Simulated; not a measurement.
Isolated molecules relaxed with PBE0-D4/def2-TZVP; ΔE leaves out vibrations. CCSD(T)/CBS adds triple-zeta CCSD(T) − MP2 to the extrapolated MP2 energy (def2 sets, frozen cores). This one scheme is used for every species. Functionals use def2-TZVPP. Each species was taken in one conformer, which may not be the lowest.

Consider the ligand exchange at a B–C bond: `[SiH3]CBC=S` + H₂S → `[SiH3]CBS` + `C=S`.

`[SiH3]CBC=S`:

```xyz
12

Si   -0.945   -1.283   -0.584
C    -0.321    0.488   -0.786
B     0.169    1.051    0.574
C     1.626    0.908    1.049
S     1.673   -0.481    1.881
H    -1.649   -1.684   -1.834
H     0.185   -2.219   -0.362
H    -1.898   -1.380    0.550
H     0.445    0.461   -1.567
H    -1.188    1.050   -1.147
H    -0.606    1.560    1.334
H     2.508    1.530    0.894
```

H₂S:

Cartesian coordinates in Å:
```
S 0.080 -0.563 0.246
H -0.996 0.197 -0.004
H 0.916 0.366 -0.242
```

`[SiH3]CBS`:

Z-matrix (Å, degrees):
```
Si
C 1 1.887
H 1 1.486 2 109.9
H 1 1.487 2 109.9 3 119.7
H 1 1.486 2 110.8 3 -120.2
B 2 1.547 1 109.1 3 66.7
H 2 1.094 1 106.4 3 -56.8
H 2 1.095 1 105.9 3 -172.8
S 6 1.782 2 125.0 1 -91.1
H 6 1.196 2 121.7 1 85.2
H 9 1.346 6 99.1 2 -2.9
```

`C=S`:

Cartesian coordinates in Å:
```
C 0.064 0.007 -0.088
S -0.870 -0.099 1.205
H 0.676 0.886 -0.292
H 0.130 -0.794 -0.825
```

(1) Is it downhill or uphill in electronic energy at CCSD(T)/CBS, and by how much? (Estimate.)

(2) What do these levels give: r2SCANh-D4, r2SCAN0-D4, PBE-QIDH, BLYP, r2SCAN, CCSD/CBS(def2)? (Estimate.)

Largest T1 diagnostic among the species: 0.017.

Results:

(1) The calculation gave: Downhill: ΔE = -16.7 kcal/mol.

(2) Computed: r2SCANh-D4 -15.8, r2SCAN0-D4 -16.2, PBE-QIDH -17.0, BLYP -16.6, r2SCAN -15.6, CCSD/CBS(def2) -17.1 kcal/mol.

The D4 term adds +1.2 kcal/mol with B3LYP and +0.7 kcal/mol with PBE0; it sums over pairs of atoms, weighted by their polarisabilities, and B3LYP, whose exchange is more repulsive, gets the larger term. At CCSD(T), def2-SVP lies −2.0 kcal/mol from the extrapolated value and def2-TZVPP −0.5 kcal/mol.

B3LYP here is the variant with VWN-RPA as its local correlation; programs differ in this.

Wall-clock times of runs on species here (3 to 12 atoms): PBE0-D4/def2-TZVPP single point (4 runs), 0.25 to 4.9 s each; CCSD(T)/def2-SVP single point (4 runs), 0.15 to 4.4 s each; r2SCAN0-D4/def2-TZVPP single point (4 runs), 0.55 to 8.5 s each; PBE0-D4/def2-TZVP relaxation (4 runs), 0.6 to 56 s each; CCSD(T)/def2-TZVPP single point (4 runs), 0.3 s to 7.6 min each; PBE0-D4/def2-TZVP vibrational analysis (4 runs), 2.9 s to 3.5 min each. They ran on 2 to 4 threads of Arm Neoverse V1 or Intel Xeon 6975P-C (where recorded). Some hosts were shared with other jobs. The program was a development build.
